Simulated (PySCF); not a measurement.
# Adding and removing an electron: HAt

PBE0; PySCF, scalar-relativistic core potentials, basis sets H cc-pVDZ, At cc-pVDZ-PP with ECP60. Neutral (UKS): singlet (closed shell), Re = 1.706 Å, ωe = 2176 cm⁻¹, De = 3.01 eV, HOMO -7.42 eV, LUMO -0.97 eV.

HAt⁺ (UKS): doublet (π ↑), Re = 1.724 Å, ωe = 2111 cm⁻¹. The energies at the minima are -263.08264 hartree for HAt and -262.71296 for HAt⁺.

**Question.** Work out the adiabatic ionisation energy, without and with harmonic zero-point energies (1 hartree = 27.2114 eV, 1 eV = 8065.5 cm⁻¹), and the change of the bond length.

**Answer.** At PBE0: 0.36968 hartree = 10.060 eV between the minima; the zero-point term (2111.0 − 2176.0)/2 cm⁻¹ = -0.004 eV makes it 10.055 eV. Re changes by +1.8 pm against the neutral. Minus the HOMO energy is 7.42 eV, -2.64 eV from the value between the minima; self-interaction puts the Kohn–Sham level too high, less so with exact exchange. The electron leaves a π orbital, which is non-bonding in a hydride.

Spin–orbit coupling is left out, which matters for elements this heavy, above all for dissociation energies. States were picked by a PBE0 search and need not be the measured ground states.
